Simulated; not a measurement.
All-electron atom: Bk31+ in [Kr] 4d10 4f14 5s2 5p4. All-electron calculation, scalar-relativistic Kohn-Sham, SCAN, spin-polarised, spherical densities, finite nucleus; open shells are filled with parallel spins first (spin-orbit coupling, left out, can overturn this in heavy ions); meta-GGA in the generalised Kohn-Sham scheme; Fermi nuclear charge, rms radius 5.82 fm (estimated from 0.836 A^(1/3) + 0.57 fm). Program: a radial shooting solver on a logarithmic mesh with Libxc functionals.

Normalised radial functions P(r) = r R(r), r in bohr:

```
   r/bohr * 5s down, o 5p down (the largest magnitude, 1.62, reaches the edge; | marks zero, & curves that meet)
0.0009887                             o  *
 0.001287                             o   *
 0.001676                             o   *
 0.002165                             o    *
  0.00282                             |o   *
 0.003642                             |o    *
 0.004743                             |o    *
 0.006127                             | o  *
 0.007978                             |  o *
  0.01039                             |  *o
  0.01342                             *    o
  0.01747                          *  |      o
  0.02257                       *     |       o
  0.02939                     *       |       o
  0.03796                     *       |      o
  0.04943                         *   |  o
  0.06437                         o   |  *
  0.08315                   o         |         *
   0.1083                  o          |          *
   0.1399                        o    |   *
   0.1821                   *         |      o
   0.2352            *                |               o
   0.3063                      *      |          o
   0.3989                       o     |            *
   0.5152      o                      |                          *
   0.6709    o                        |                      *
   0.8667              o              |          *
    1.128                        o    |  *
    1.458                            o*
    1.898                             &
```

5s down: eigenvalue -1188.3 eV, 4 radial nodes at r = 0.0139, 0.0582, 0.151, 0.338 bohr, <r> = 0.563 bohr, 90 % of the charge inside 0.785 bohr. 5p down: eigenvalue -1034.4 eV, 3 radial nodes at r = 0.0555, 0.158, 0.366 bohr, <r> = 0.613 bohr, 90 % of the charge inside 0.857 bohr.

The run behind this took 0.26 s (wall time) on one thread (processor not recorded).
